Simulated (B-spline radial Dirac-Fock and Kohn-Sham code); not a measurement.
# Diagram lines of Rf⁸⁵⁺

System: rutherfordium as Rf⁸⁵⁺, [Ar] 3d1 (predicted ground configuration).

These are calculated numbers from an atomic code on a B-spline grid; the model is Dirac-Fock energy differences between relaxed states, corrected for Breit and QED terms. A line energy is the difference of two single-hole energies; the list is a selection of electric-dipole transitions between resolved j subshells. The model has no electron correlation.

```
 line  energy (eV)  wavelength (Å)
 K-M3     152074.6        0.081529
 K-M2     150146.2        0.082576
 K-L3     134210.6        0.092380
 K-L2     127003.8        0.097622
L1-M3      26001.0         0.47684
L1-M2      24072.6         0.51504
L2-M1      22760.8         0.54473
L3-M1      15554.0         0.79712
```
